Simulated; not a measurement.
Effect of the nuclear size on neutral moscovium, [Rn] 5f14 6d10 7s2 7p3. All-electron calculation, Dirac Kohn-Sham, exchange-only LDA, spin-unpolarised, spherical densities, finite nucleus; open shells fill j = l - 1/2 first; Fermi nuclear charge, rms radius 6.1 fm. Program: a radial shooting solver on a logarithmic mesh with Libxc functionals. The rms radius is varied about that value; shifts are against it.

\begin{tabular}{lrrrrrrrrr}
rms radius (fm) & total energy shift (eV) & density at nucleus (e/bohr^3) & 1s1/2 shift (meV) & 2s1/2 shift (meV) & 6s1/2 shift (meV) & 6p1/2 shift (meV) & 7s1/2 shift (meV) & 7p1/2 shift (meV) & 7p3/2 shift (meV) \\ \hline
5.3162 & -892 & 5.265e+07 & -312000 & -69100 & -371 & -57.7 & -49.3 & -2.10 & 2.76 \\
5.7374 & -415 & 4.879e+07 & -145000 & -32100 & -173 & -26.9 & -22.9 & -0.982 & 1.28 \\
6.1036 & 0 & 4.587e+07 & 0.000 & 0.000 & 0.000 & 0.000 & 0.000 & 0.000 & 0.000 \\
6.4637 & 408 & 4.332e+07 & 143000 & 31600 & 170 & 26.6 & 22.5 & 0.973 & -1.27 \\
6.8421 & 837 & 4.093e+07 & 293000 & 64700 & 348 & 54.6 & 46.1 & 2.00 & -2.60 \\
\end{tabular}

Slopes of the eigenvalues against <r^2> in GHz/fm^2, as finite differences over the two radii next to the reference (eigenvalue slopes, not the field-shift constants of lines): 1s1/2 7860000, 2s1/2 1740000, 6s1/2 9340, 6p1/2 1460, 7s1/2 1240, 7p1/2 53.4, 7p3/2 -69.6.

Run times: 5 timed runs behind this took 0.17 to 0.24 s of wall time each (median 0.21 s), on one thread (processor not recorded).
